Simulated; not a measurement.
Sb+, 50 electrons, occupied as [Kr] 4d9 5s2 5p2 6p1 (not the ground configuration). All-electron calculation, scalar-relativistic Kohn-Sham, r2SCAN, spin-polarised, spherical densities, finite nucleus; open shells are filled with parallel spins first (spin-orbit coupling, left out, can overturn this in heavy ions); meta-GGA in the generalised Kohn-Sham scheme; Fermi nuclear charge, rms radius 4.6802 fm. Program: a radial shooting solver on a logarithmic mesh with Libxc functionals.

Normalised radial functions P(r) = r R(r), r in bohr:

r         4p down  5p down
0.004069   0.0127   0.0044
0.005559   0.0218   0.0075
0.007595   0.0373   0.0128
0.01038    0.0626   0.0216
0.01429    0.1042   0.0359
0.01952    0.1652   0.0568
0.02667    0.2490   0.0856
0.03643    0.3483   0.1197
0.04977    0.4357   0.1495
0.06854    0.4515   0.1543
0.09364    0.3140   0.1058
0.1279    -0.0186  -0.0098
0.1748    -0.4509  -0.1577
0.2407    -0.6944  -0.2339
0.3288    -0.4123  -0.1203
0.4492     0.3533   0.1536
0.6137     1.0853   0.3607
0.8451     1.2185   0.2384
1.155      0.7925  -0.1847
1.577      0.3139  -0.6087
2.155      0.0716  -0.7537
2.968      0.0082  -0.5504
4.054      0.0005  -0.2425
5.539      0.0000  -0.0607
7.566      0.0000  -0.0075
10.42      0.0000  -0.0004
14.24      0.0000  0.0000
19.45      0.0000  0.0000

4p down: eigenvalue -124.79 eV, 2 radial nodes at r = 0.126, 0.394 bohr, <r> = 0.846 bohr, 90 % of the charge inside 1.24 bohr. 5p down (empty): eigenvalue -15.564 eV, 3 radial nodes at r = 0.125, 0.381, 1.02 bohr, <r> = 2.35 bohr, 90 % of the charge inside 3.41 bohr.

Run time: the calculation behind this took 0.24 s of wall time on one thread (processor not recorded).
